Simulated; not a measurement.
Trial structure: H2Li2, start arrangement: zigzag chain, atoms in the order Li-H-Li-H.

```xyz
4

Li    -0.4152     0.0000    -2.1676
H      0.4152     0.0000    -0.7225
Li    -0.4152     0.0000     0.7225
H      0.4152     0.0000     2.1676
```
Charge 0, spin multiplicity 1.

The numbers are results of MP2/def2-TZVP, restricted, no frozen orbitals, not measurements.

After 7 energy evaluations the energy has fallen by 50.1 kJ/mol and the atoms rearrange to a network that is a nearly linear chain Li–H–Li–H. Against the start: No longer counted as bonds: Li1–Li3 (2.89 → 3.32 Å). The end point (symmetry unresolved): not proven a minimum (small imaginary modes left: 17i, 16i cm⁻¹).

Final geometry:
```xyz
4

Li    -0.2839     0.0000    -2.4438
H     -0.0678     0.0000    -0.8835
Li     0.1098     0.0000     0.8502
H      0.2419     0.0000     2.4770
```

Another start of this set ends 89.8 kJ/mol lower at this level (planar, 4 bonds (2 H with 2 neighbours, 2 Li with 2 neighbours); D2h). Bonds are judged by distance (1.2 times the sum of covalent radii, 1.32 for bridging hydrogen, 1.5 where pieces are held stiffly; atoms across a flat four-ring of two O, N, S or halogen bridges, and doubly bridged s-block atoms, are not joined).
